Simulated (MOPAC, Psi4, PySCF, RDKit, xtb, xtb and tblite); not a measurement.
Two geometries of SMILES C(C[SiH2]c1occc1)#N, relaxed at GFN2-xTB with one dihedral held; other torsions can differ between them too.

Structure A

```
16

N     -2.4453     2.2378    -0.4547
C     -2.3994     1.1747    -0.0326
C     -2.3266    -0.1542     0.4822
Si    -1.0025    -1.1982    -0.4411
C      0.6469    -0.3529    -0.2099
C      1.0172     0.9279     0.1127
C      2.4278     0.9590     0.0975
C      2.8218    -0.3023    -0.2342
O      1.7625    -1.0975    -0.4224
H     -3.3055    -0.6215     0.3726
H     -2.0945    -0.1001     1.5471
H     -1.3726    -1.2898    -1.8570
H     -0.9906    -2.5240     0.1853
H      0.3553     1.7429     0.3250
H      3.0595     1.7985     0.3035
H      3.7938    -0.7380    -0.3600
```

Structure B

```
16

N     -2.3783     2.2590    -0.4189
C     -2.3617     1.1921    -0.0050
C     -2.3237    -0.1449     0.4937
Si    -1.0084    -1.2004    -0.4370
C      0.5073    -1.2691     0.6569
C      0.9774    -0.4914     1.6847
C      2.2148    -1.0420     2.0805
C      2.4170    -2.1153     1.2662
O      1.4010    -2.2588     0.4080
H     -3.3134    -0.5814     0.3530
H     -2.1178    -0.1156     1.5641
H     -0.7148    -0.6029    -1.7412
H     -1.5546    -2.5529    -0.5942
H      0.4974     0.3716     2.1004
H      2.8617    -0.6913     2.8583
H      3.2167    -2.8276     1.2079
```

Q: Which is lower in energy at the level B3LYP-D3(BJ)/def2-SVP // GFN2-xTB (Psi4), and by how much?

A: A is lower, by 9.00 kJ/mol (dihedral C2–C3–Si4–C5: 60° in A, 100° in B).

E(B) − E(A) in kJ/mol at the other levels, on the same two geometries: GFN2-xTB (xtb and tblite) 4.38; MMFF94 // GFN2-xTB (RDKit) 4.96; B3LYP/def2-SVP // GFN2-xTB (Psi4) 6.85; PBE/def2-SVP // GFN2-xTB (Psi4) 7.29; PBE-D3(BJ)/def2-SVP // GFN2-xTB (Psi4) 8.56; UFF // GFN2-xTB (RDKit) 5.68; PM3, restricted, heats of formation // GFN2-xTB (MOPAC) -0.34; PM7, restricted, heats of formation // GFN2-xTB (MOPAC) 4.74; GFN1-xTB // GFN2-xTB (xtb) 6.13; restricted B3LYP/6-31G*, spherical d, density fitting // GFN2-xTB (PySCF) 6.50; restricted MP2 (frozen core)/6-31G*, spherical d // GFN2-xTB (PySCF) 8.59.

MMFF94 has few fitted parameters for silicon.
